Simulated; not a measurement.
Ionisation ladder of actinium, from Ac66+ to Ac87+. Each ion is in the ground configuration listed by NIST, and IE = E(next ion) - E(this ion). Calculated with a radial shooting solver on a logarithmic mesh with Libxc functionals: Dirac Kohn-Sham, exchange-only PBE, spin-unpolarised, spherical densities, finite nucleus; open shells fill j = l - 1/2 first; Fermi nuclear charge, rms radius 5.6697 fm.

Ac66+: configuration [Ar] 3d5; E (hartree) -21262.6620; IE, Delta-SCF (eV) 7601.2; -e(HOMO) (eV) 7516.2; HOMO 3d5/2; <r> HOMO (bohr) 0.137; IE, NIST (eV) 7600; kind theory; error (eV) +1.2
Ac67+: configuration [Ar] 3d4; E (hartree) -20983.3245; IE, Delta-SCF (eV) 7955.7; -e(HOMO) (eV) 7867.2; HOMO 3d3/2; <r> HOMO (bohr) 0.132; IE, NIST (eV) 7950; kind theory; error (eV) +5.7
Ac68+: configuration [Ar] 3d3; E (hartree) -20690.9589; IE, Delta-SCF (eV) 8133.5; -e(HOMO) (eV) 8044.3; HOMO 3d3/2; <r> HOMO (bohr) 0.131; IE, NIST (eV) 8120; kind theory; error (eV) +13.5
Ac69+: configuration [Ar] 3d2; E (hartree) -20392.0596; IE, Delta-SCF (eV) 8312.6; -e(HOMO) (eV) 8222.8; HOMO 3d3/2; <r> HOMO (bohr) 0.130; IE, NIST (eV) 8310; kind theory; error (eV) +2.6
Ac70+: configuration [Ar] 3d1; E (hartree) -20086.5768; IE, Delta-SCF (eV) 8493.1; -e(HOMO) (eV) 8402.6; HOMO 3d3/2; <r> HOMO (bohr) 0.129; IE, NIST (eV) 8480; kind theory; error (eV) +13.1
Ac71+: configuration [Ar]; E (hartree) -19774.4628; IE, Delta-SCF (eV) 8987.7; -e(HOMO) (eV) 8910.5; HOMO 3p3/2; <r> HOMO (bohr) 0.151; IE, NIST (eV) 8970; kind theory; error (eV) +17.7
Ac72+: configuration [Ne] 3s2 3p5; E (hartree) -19444.1704; IE, Delta-SCF (eV) 9142.4; -e(HOMO) (eV) 9065.0; HOMO 3p3/2; <r> HOMO (bohr) 0.150; IE, NIST (eV) 9120; kind theory; error (eV) +22.4
Ac73+: configuration [Ne] 3s2 3p4; E (hartree) -19108.1927; IE, Delta-SCF (eV) 9297.5; -e(HOMO) (eV) 9219.9; HOMO 3p3/2; <r> HOMO (bohr) 0.149; IE, NIST (eV) 9290; kind theory; error (eV) +7.5
Ac74+: configuration [Ne] 3s2 3p3; E (hartree) -18766.5173; IE, Delta-SCF (eV) 9452.6; -e(HOMO) (eV) 9375.0; HOMO 3p3/2; <r> HOMO (bohr) 0.149; IE, NIST (eV) 9440; kind theory; error (eV) +12.6
Ac75+: configuration [Ne] 3s2 3p2; E (hartree) -18419.1390; IE, Delta-SCF (eV) 10520.6; -e(HOMO) (eV) 10434.3; HOMO 3p1/2; <r> HOMO (bohr) 0.134; IE, NIST (eV) 10480; kind theory; error (eV) +40.6
Ac76+: configuration [Ne] 3s2 3p1; E (hartree) -18032.5137; IE, Delta-SCF (eV) 10693.1; -e(HOMO) (eV) 10606.9; HOMO 3p1/2; <r> HOMO (bohr) 0.134; IE, NIST (eV) 10660; kind theory; error (eV) +33.1
Ac77+: configuration [Ne] 3s2; E (hartree) -17639.5513; IE, Delta-SCF (eV) 11069.5; -e(HOMO) (eV) 10990.5; HOMO 3s1/2; <r> HOMO (bohr) 0.143; IE, NIST (eV) 11030; kind theory; error (eV) +39.5
Ac78+: configuration [Ne] 3s1; E (hartree) -17232.7561; IE, Delta-SCF (eV) 11227.7; -e(HOMO) (eV) 11148.3; HOMO 3s1/2; <r> HOMO (bohr) 0.142; IE, NIST (eV) 11200; kind theory; error (eV) +27.7
Ac79+: configuration [Ne]; E (hartree) -16820.1454; IE, Delta-SCF (eV) 23533; -e(HOMO) (eV) 23326; HOMO 2p3/2; <r> HOMO (bohr) 0.0570; IE, NIST (eV) 23480; kind theory; error (eV) +52.8
Ac80+: configuration [He] 2s2 2p5; E (hartree) -15955.3322; IE, Delta-SCF (eV) 23947; -e(HOMO) (eV) 23739; HOMO 2p3/2; <r> HOMO (bohr) 0.0567; IE, NIST (eV) 23890; kind theory; error (eV) +56.6
Ac81+: configuration [He] 2s2 2p4; E (hartree) -15075.3101; IE, Delta-SCF (eV) 24362; -e(HOMO) (eV) 24154; HOMO 2p3/2; <r> HOMO (bohr) 0.0564; IE, NIST (eV) 24340; kind theory; error (eV) +21.9
Ac82+: configuration [He] 2s2 2p3; E (hartree) -14180.0272; IE, Delta-SCF (eV) 24778; -e(HOMO) (eV) 24570; HOMO 2p3/2; <r> HOMO (bohr) 0.0561; IE, NIST (eV) 24760; kind theory; error (eV) +18.0
Ac83+: configuration [He] 2s2 2p2; E (hartree) -13269.4518; IE, Delta-SCF (eV) 28742; -e(HOMO) (eV) 28491; HOMO 2p1/2; <r> HOMO (bohr) 0.0467; IE, NIST (eV) 28610; kind theory; error (eV) +131.6
Ac84+: configuration [He] 2s2 2p1; E (hartree) -12213.2192; IE, Delta-SCF (eV) 29244; -e(HOMO) (eV) 28993; HOMO 2p1/2; <r> HOMO (bohr) 0.0464; IE, NIST (eV) 29160; kind theory; error (eV) +83.5
Ac85+: configuration [He] 2s2; E (hartree) -11138.5395; IE, Delta-SCF (eV) 29971; -e(HOMO) (eV) 29775; HOMO 2s1/2; <r> HOMO (bohr) 0.0572; IE, NIST (eV) 29850; kind theory; error (eV) +121.2
Ac86+: configuration [He] 2s1; E (hartree) -10037.1165; IE, Delta-SCF (eV) 30355; -e(HOMO) (eV) 30165; HOMO 2s1/2; <r> HOMO (bohr) 0.0570; IE, NIST (eV) 30293.1; kind theory; error (eV) +61.5
Ac87+: configuration [He]; E (hartree) -8921.6069; IE, Delta-SCF (eV) 120621; -e(HOMO) (eV) 119802; HOMO 1s1/2; <r> HOMO (bohr) 0.0143; IE, NIST (eV) 119946; kind theory; error (eV) +675.1

Reference values: NIST Atomic Spectra Database (exp. = measured, semi-emp. = semi-empirical, theory = theoretical value adopted there). Errors are taken from the NIST values before rounding. The ionisation energy per charge of the ion left behind rises most, in proportion, at Ac87+ ([He]), from 348.90 to 1370.7 eV. Spin polarisation and multiplet splitting are left out, so open shells lie too high by an amount that depends on their filling.

Beside tabulated values, note that spin-unpolarised runs miss the spin-polarisation part of the exchange energy of open shells.

Timing: 23 timed runs behind this took 0.01 to 0.06 s of wall time each (median 0.03 s), on one thread (processor not recorded).
